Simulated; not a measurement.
Born–Oppenheimer molecular dynamics of AlCl2FH5N (10 atoms, charge 0, multiplicity 1). It starts from a rough guess of a transition structure, not a stationary point.

The calculation used UKS r2SCANh/STO-3G.

* ensemble: NVE (velocity Verlet)
* time step: 0.5 fs
* steps asked: 118
* starting velocities drawn for: 1000 K
* seed: 697470

Frames 1 fs apart, positions in Å, forces in eV/Å.

Velocities at 45 fs (Å/ps):

```
Al 9.74 0.79 -11.51
H -13.37 33.19 -11.14
Cl -5.01 5.01 5.12
Cl -1.59 -2.12 0.43
H -70.98 -1.46 -40.49
N 5.20 -8.90 10.36
H -4.29 -8.73 -29.66
F -0.32 -2.42 1.57
H 26.96 -19.35 -4.41
H -33.27 43.03 25.00
```

```xyz
10
Properties=species:S:1:pos:R:3:forces:R:3 time_fs=45 energy_less_start_eV=-0.322 T=1310
Al -0.460 -0.070 -1.246 0.97 -3.72 2.10
H 0.765 0.812 -1.322 0.23 0.88 0.33
Cl 0.240 -1.950 -2.069 -0.74 1.06 0.15
Cl -2.325 0.762 -1.447 -0.39 0.12 -0.05
H 0.372 0.170 1.048 2.37 1.54 1.84
N -0.051 -0.769 0.855 -4.55 -1.71 -3.16
H 0.997 1.175 -0.161 0.92 0.62 4.46
F 1.105 1.233 1.032 -0.24 0.72 -4.79
H -0.756 -1.095 1.570 0.06 0.77 -0.73
H 0.534 -1.596 0.738 1.38 -0.28 -0.14
10
Properties=species:S:1:pos:R:3:forces:R:3 time_fs=46 energy_less_start_eV=0.095 T=914
Al -0.450 -0.070 -1.257 0.67 -3.42 2.01
H 0.752 0.849 -1.331 0.17 0.69 0.29
Cl 0.235 -1.945 -2.064 -0.65 0.92 0.06
Cl -2.326 0.760 -1.447 -0.22 0.03 -0.02
H 0.313 0.177 1.017 2.88 2.06 2.11
N -0.048 -0.778 0.865 -6.29 0.67 -3.41
H 0.997 1.169 -0.169 0.98 0.74 4.65
F 1.105 1.230 1.032 -0.46 0.59 -5.01
H -0.730 -1.111 1.563 -0.84 0.62 -0.03
H 0.511 -1.557 0.761 3.74 -2.90 -0.66
10
Properties=species:S:1:pos:R:3:forces:R:3 time_fs=47 energy_less_start_eV=0.038 T=970
Al -0.440 -0.071 -1.268 0.58 -2.90 2.04
H 0.742 0.893 -1.338 -0.01 0.40 0.35
Cl 0.230 -1.939 -2.059 -0.53 0.73 -0.06
Cl -2.328 0.758 -1.447 -0.06 -0.07 0.00
H 0.281 0.203 1.005 2.58 1.01 2.07
N -0.049 -0.787 0.872 -5.72 2.52 -3.91
H 1.007 1.171 -0.133 0.93 0.78 4.16
F 1.104 1.228 1.030 -0.45 0.65 -4.64
H -0.712 -1.121 1.556 -1.69 0.25 0.74
H 0.522 -1.545 0.779 4.38 -3.39 -0.74
10
Properties=species:S:1:pos:R:3:forces:R:3 time_fs=48 energy_less_start_eV=-0.460 T=1439
Al -0.429 -0.073 -1.277 0.62 -2.21 2.19
H 0.731 0.941 -1.341 -0.26 0.02 0.41
Cl 0.225 -1.934 -2.054 -0.41 0.50 -0.20
Cl -2.329 0.755 -1.446 0.08 -0.16 0.01
H 0.274 0.237 1.014 1.87 -0.71 1.91
N -0.053 -0.794 0.876 -2.94 2.01 -4.45
H 1.025 1.180 -0.057 0.77 0.75 2.52
F 1.103 1.227 1.026 -0.21 0.90 -3.13
H -0.709 -1.128 1.555 -1.95 -0.08 1.08
H 0.573 -1.564 0.790 2.43 -1.02 -0.32
10
Properties=species:S:1:pos:R:3:forces:R:3 time_fs=49 energy_less_start_eV=-0.681 T=1644
Al -0.419 -0.076 -1.286 0.67 -1.41 2.38
H 0.718 0.988 -1.341 -0.52 -0.41 0.39
Cl 0.219 -1.928 -2.049 -0.28 0.21 -0.36
Cl -2.331 0.753 -1.446 0.20 -0.27 0.02
H 0.285 0.266 1.041 1.05 -2.19 1.62
N -0.060 -0.800 0.877 -0.34 0.81 -4.27
H 1.051 1.196 0.041 0.50 0.63 -1.51
F 1.103 1.226 1.020 0.26 1.27 0.91
H -0.725 -1.136 1.565 -1.36 -0.13 0.67
H 0.647 -1.592 0.798 -0.18 1.49 0.16
10
Properties=species:S:1:pos:R:3:forces:R:3 time_fs=50 energy_less_start_eV=-0.271 T=1262
Al -0.408 -0.079 -1.294 0.58 -0.64 2.59
H 0.699 1.032 -1.337 -0.67 -0.76 0.32
Cl 0.213 -1.922 -2.044 -0.14 -0.09 -0.52
Cl -2.333 0.751 -1.445 0.33 -0.37 0.02
H 0.305 0.274 1.083 0.38 -2.99 1.12
N -0.067 -0.805 0.875 0.94 0.09 -3.37
H 1.081 1.218 0.122 0.26 0.52 -7.81
F 1.102 1.225 1.014 0.62 1.48 7.40
H -0.753 -1.145 1.580 -0.29 0.04 -0.20
H 0.720 -1.607 0.807 -2.02 2.72 0.44
10
Properties=species:S:1:pos:R:3:forces:R:3 time_fs=51 energy_less_start_eV=-0.152 T=1155
Al -0.397 -0.083 -1.301 0.26 -0.02 2.82
H 0.675 1.069 -1.330 -0.61 -0.94 0.24
Cl 0.208 -1.917 -2.039 0.01 -0.39 -0.67
Cl -2.334 0.749 -1.445 0.48 -0.47 0.02
H 0.330 0.254 1.135 -0.02 -2.94 0.40
N -0.073 -0.810 0.871 1.32 -0.18 -2.27
H 1.115 1.245 0.133 0.25 0.50 -8.84
F 1.101 1.226 1.012 0.57 1.35 8.80
H -0.785 -1.154 1.593 0.71 0.22 -1.02
H 0.775 -1.596 0.820 -2.98 2.87 0.52
10
Properties=species:S:1:pos:R:3:forces:R:3 time_fs=52 energy_less_start_eV=-0.646 T=1613
Al -0.386 -0.086 -1.308 -0.24 0.43 3.06
H 0.644 1.097 -1.320 -0.36 -0.92 0.16
Cl 0.202 -1.911 -2.034 0.15 -0.69 -0.82
Cl -2.336 0.746 -1.444 0.65 -0.57 0.02
H 0.354 0.205 1.192 -0.21 -2.16 -0.36
N -0.079 -0.816 0.865 1.25 -0.15 -1.39
H 1.150 1.276 0.064 -0.12 0.12 -2.64
F 1.101 1.226 1.015 0.75 1.39 3.03
H -0.809 -1.161 1.597 1.31 0.27 -1.50
H 0.801 -1.559 0.839 -3.18 2.28 0.45
10
Properties=species:S:1:pos:R:3:forces:R:3 time_fs=53 energy_less_start_eV=-0.760 T=1727
Al -0.375 -0.090 -1.312 -0.84 0.75 3.27
H 0.611 1.116 -1.309 -0.01 -0.76 0.06
Cl 0.197 -1.905 -2.030 0.29 -0.99 -0.96
Cl -2.337 0.744 -1.444 0.81 -0.66 0.02
H 0.377 0.137 1.245 -0.34 -0.87 -0.90
N -0.083 -0.821 0.859 0.74 0.29 -0.91
H 1.184 1.309 -0.032 -0.67 -0.40 2.29
F 1.101 1.228 1.019 1.11 1.49 -1.55
H -0.822 -1.165 1.587 1.43 0.17 -1.56
H 0.797 -1.500 0.861 -2.54 0.99 0.25
10
Properties=species:S:1:pos:R:3:forces:R:3 time_fs=54 energy_less_start_eV=-0.445 T=1426
Al -0.364 -0.093 -1.316 -1.41 1.02 3.41
H 0.577 1.128 -1.298 0.33 -0.54 -0.06
Cl 0.191 -1.900 -2.026 0.42 -1.30 -1.09
Cl -2.338 0.741 -1.444 0.95 -0.75 0.02
H 0.396 0.061 1.290 -0.48 0.66 -1.08
N -0.087 -0.826 0.852 -0.40 1.35 -0.96
H 1.212 1.338 -0.108 -1.01 -0.72 4.41
F 1.102 1.230 1.022 1.33 1.45 -3.42
H -0.821 -1.168 1.562 1.06 -0.07 -1.20
H 0.770 -1.432 0.886 -0.79 -1.09 -0.02
10
Properties=species:S:1:pos:R:3:forces:R:3 time_fs=55 energy_less_start_eV=0.059 T=944
Al -0.354 -0.096 -1.319 -1.89 1.30 3.48
H 0.547 1.134 -1.287 0.59 -0.34 -0.17
Cl 0.186 -1.895 -2.022 0.53 -1.62 -1.21
Cl -2.339 0.738 -1.443 1.05 -0.83 0.03
H 0.411 -0.010 1.324 -0.65 2.09 -0.96
N -0.092 -0.831 0.844 -1.85 2.87 -1.61
H 1.230 1.361 -0.142 -1.12 -0.86 5.14
F 1.103 1.234 1.023 1.43 1.37 -4.02
H -0.810 -1.172 1.526 0.18 -0.46 -0.44
H 0.735 -1.375 0.911 1.74 -3.52 -0.25
10
Properties=species:S:1:pos:R:3:forces:R:3 time_fs=56 energy_less_start_eV=0.346 T=674
Al -0.344 -0.098 -1.320 -2.25 1.60 3.53
H 0.522 1.138 -1.277 0.75 -0.21 -0.25
Cl 0.180 -1.891 -2.018 0.62 -1.94 -1.33
Cl -2.339 0.735 -1.443 1.12 -0.90 0.03
H 0.419 -0.060 1.350 -0.85 2.97 -0.78
N -0.097 -0.833 0.835 -1.79 3.75 -2.49
H 1.238 1.375 -0.128 -1.09 -0.88 5.11
F 1.105 1.237 1.023 1.43 1.30 -3.95
H -0.798 -1.180 1.486 -1.00 -0.91 0.55
H 0.717 -1.350 0.933 3.05 -4.78 -0.44
```

Of the whole run (59 fs, mean temperature of the second half 1526 K): The conserved energy stayed within 1.9 meV per atom of its start (net change -0.97 meV per atom), so the integration is sound. The kinetic energy rose, since the run started high on the potential surface and went downhill. It ends in pieces (AlCl2H4N + FH), so much of that is their flight and rotation, not heat. A run of 0.059 ps of so small a system gives no equilibrium averages. The orbitals were unrestricted but ended closed-shell. Limits of this set-up: minimal basis.

Time of the run: 12 min on 1 thread of Arm Neoverse V2, on a shared host, peak memory 0.21 GiB.
